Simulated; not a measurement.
Results of a calculation; reference values are marked as such.
All-electron atom: the plutonium ion Pu33+ in [Kr] 4d10 4f14 5s1. Level of theory: scalar-relativistic Kohn-Sham, PBEsol, spin-polarised, spherical densities, finite nucleus; open shells are filled with parallel spins first (spin-orbit coupling, left out, can overturn this in heavy ions); Fermi nuclear charge, rms radius 5.8948 fm (a radial shooting solver on a logarithmic mesh with Libxc functionals).

Unscreened Slater integrals over Kohn-Sham orbitals (hartree). They are taken over the spin-up orbitals.

integral     value
F0(5s,5s)   1.5343
F0(5s,4f)   1.8350
G3(5s,4f)  0.21510
F0(5s,4d)   1.8231
G2(5s,4d)  0.22243
F0(5s,4p)   1.8330
G1(5s,4p)  0.18399
F0(4f,4f)   2.7761
F2(4f,4f)   1.4521
F4(4f,4f)  0.94270
F6(4f,4f)  0.68808
F0(4f,4d)   2.6915
F2(4f,4d)   1.3436
F4(4f,4d)  0.87251
G1(4f,4d)   1.4442
G3(4f,4d)  0.97232
G5(4f,4d)  0.70710
F0(4f,4p)   2.7276
F2(4f,4p)   1.3819
G2(4f,4p)   1.1436
G4(4f,4p)  0.82409
F0(4d,4d)   2.6528
F2(4d,4d)   1.3545
F4(4d,4d)  0.91686
F0(4d,4p)   2.6838
F2(4d,4p)   1.3790
G1(4d,4p)   1.7338
G3(4d,4p)   1.1009
F0(4p,4p)   2.7217
F2(4p,4p)   1.4203

Time and hardware: the calculation behind this took 0.21 s of wall time on one thread (processor not recorded).
